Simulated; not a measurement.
System: LuCl2 (charge +1, singlet). SMILES: [Cl][Lu+][Cl]
Geometry: optimised at B3LYP-D3(BJ)/def2-TZVP.

Quantity: vertical electron affinity (to the doublet state of charge +0; a negative value means that the extra electron is unbound and the number depends on the basis; each state is the SCF solution reached for its spin), in eV. Valence correlation only, unless marked. UHF or UKS for open shells. No spin-orbit coupling. The frozen core is the preceding noble-gas configuration, with the filled d and f shells of earlier blocks. In def2 rows, elements after Kr have scalar-relativistic effective core potentials. 

```tsv
level	program	vertical electron affinity (eV)
SVWN5/def2-TZVP	unnamed code	[?]
PBE/def2-TZVP	unnamed code	6.85
r2SCAN/def2-TZVP	unnamed code	6.90
B3LYP/def2-TZVP	unnamed code	7.00
PBE0/def2-TZVP	unnamed code	6.89
BHLYP/def2-TZVP	unnamed code	[?]
CAM-B3LYP/def2-TZVP	unnamed code	7.04
wB97M-V/def2-TZVP	unnamed code	[?]
wB97X-V/def2-TZVP	unnamed code	6.82
wB97X/def2-TZVP	unnamed code	6.72
B2PLYP/def2-TZVP	unnamed code	6.77
```

Question: What belongs in the gaps?

Answer: 
- SVWN5/def2-TZVP, vertical electron affinity (eV): 7.05
- BHLYP/def2-TZVP, vertical electron affinity (eV): 6.91
- wB97M-V/def2-TZVP, vertical electron affinity (eV): 6.81
